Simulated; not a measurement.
The numbers below are computed, except where a source is named.
Fr, configuration [Rn] 7s1.

Level of theory: scalar-relativistic Kohn-Sham, PBEsol, spin-polarised, spherical densities, point nucleus; open shells are filled with parallel spins first (spin-orbit coupling, left out, can overturn this in heavy ions) (a radial shooting solver on a logarithmic mesh with Libxc functionals).

Energy parts (hartree):
| part | energy |
|---|---|
| total | -24252.4260 |
| kinetic | 27943.9146 |
| electron-nucleus | -60949.5065 |
| Hartree | 9174.8928 |
| exchange-correlation | -421.7268 |

Orbitals (lengths in bohr, moments of r in powers of bohr; <r^-3> diverges for s and p1/2):
orbital  occ.  eigenvalue (hartree)  <r^-3>       <r^4>      <r>   <1/r>
1s up       1             -3725.891       -   2.618e-07  0.01479   111.6
1s down     1             -3725.891       -   2.618e-07  0.01479   111.6
2s up       1             -681.6109       -  0.00003684  0.06219   26.25
2s down     1             -681.6108       -  0.00003684  0.06219   26.25
2p up       3             -575.9690   37600  0.00003196  0.05720   22.50
2p down     3             -575.9690   37600  0.00003196  0.05720   22.50
3s up       1             -168.1248       -    0.001309   0.1605   9.706
3s down     1             -168.1247       -    0.001309   0.1605   9.706
3p up       3             -138.3678    8923    0.001507   0.1635   8.637
3p down     3             -138.3678    8923    0.001507   0.1635   8.637
3d up       5             -110.3769    1039    0.001158   0.1484   8.064
3d down     5             -110.3769    1039    0.001158   0.1484   8.064
4s up       1             -40.66022       -     0.02744   0.3502   4.211
4s down     1             -40.66013       -     0.02744   0.3502   4.211
4p up       3             -30.92474    2272     0.03743   0.3752   3.746
4p down     3             -30.92464    2272     0.03743   0.3752   3.746
4d up       5             -20.40023   237.7     0.04842   0.3915   3.380
4d down     5             -20.40011   237.7     0.04842   0.3915   3.380
4f up       7              -8.97277   51.10     0.06425   0.3972   3.019
4f down     7              -8.97265   51.10     0.06425   0.3972   3.019
5s up       1              -8.14841       -      0.5583   0.7495   1.843
5s down     1              -8.14820       -      0.5583   0.7495   1.843
5p up       3              -5.27149   486.5      0.9439   0.8475   1.589
5p down     3              -5.27120   486.5      0.9438   0.8475   1.589
5d up       5              -2.11526   38.34       2.347    1.035   1.272
5d down     5              -2.11475   38.35       2.346    1.034   1.272
6s up       1              -1.04675       -       17.92    1.762  0.7383
6s down     1              -1.04576       -       17.76    1.760  0.7389
6p up       3              -0.44945   60.34       54.35    2.267  0.5648
6p down     3              -0.44587   61.18       51.95    2.250  0.5685
7s up       1              -0.08768       -        1719    5.387  0.2301

The highest occupied level is 7s up at -2.386 eV. For comparison, the ionisation energy in NIST's Atomic Spectra Database is 4.073 eV (measured). In exact Kohn-Sham theory the highest level is minus the ionisation energy, but local and semilocal functionals leave it too shallow, through self-interaction and a potential that decays too fast; potentials with the right tail come closer. Spin moment in Bohr magnetons: 1.

Timing: the run behind this took 0.37 s of wall time on one thread (processor not recorded).
